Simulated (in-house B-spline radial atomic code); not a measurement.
Configurations of U³⁺, with energies counted from [Rn] (5f5/2)3. All numbers are computed (Dirac-Hartree-Fock, average of each configuration as written; Fermi nucleus of rms radius 5.8571 fm) with a B-spline radial code for spherical atoms, not measured. Energies include first-order Breit, QED and recoil terms.

Occupations are held fixed; configurations that lie above the ionisation limit could autoionise.

```json
{"configuration": "[Rn] (5f5/2)1 (5f7/2)1 (8d5/2)1", "E - E(ref) (eV)": "22.915", "highest orbital": "8d5/2", "its <r> (bohr)": "8.959"}
{"configuration": "[Xe] 4f14 (5d3/2)4 (5d5/2)5 (5f5/2)3 6s2 6p6 (9p1/2)1", "E - E(ref) (eV)": "118.71", "highest orbital": "9p1/2", "its <r> (bohr)": "10.27"}
{"configuration": "[Xe] 4f14 (5d3/2)3 (5d5/2)6 (5f7/2)3 6s2 6p6 10s1", "E - E(ref) (eV)": "131.22", "highest orbital": "10s1/2", "its <r> (bohr)": "13.48"}
{"configuration": "[Xe] (4f5/2)5 (4f7/2)8 5d10 (5f7/2)3 6s2 6p6 (9d5/2)1", "E - E(ref) (eV)": "417.6", "highest orbital": "9d5/2", "its <r> (bohr)": "13.08"}
```

(1) Order these further configurations by energy, lowest first.
A. [Xe] 4f14 5d10 (5f5/2)3 6s2 (6p1/2)2 (6p3/2)3 (10f7/2)1
B. [Xe] 4f14 5d10 (5f5/2)2 (5f7/2)1 6s2 (6p1/2)1 (6p3/2)4 (7p3/2)1
C. [Rn] (5f5/2)2 (5f7/2)1
D. [Rn] (5f7/2)3

Answers

(1) C (1.2975 eV), D (2.3848 eV), B (39.37 eV), A (44.158 eV).

Run times: 9 timed runs behind this took 1.6 to 3.4 s of wall time each (median 1.7 s), on one thread (processor not recorded).
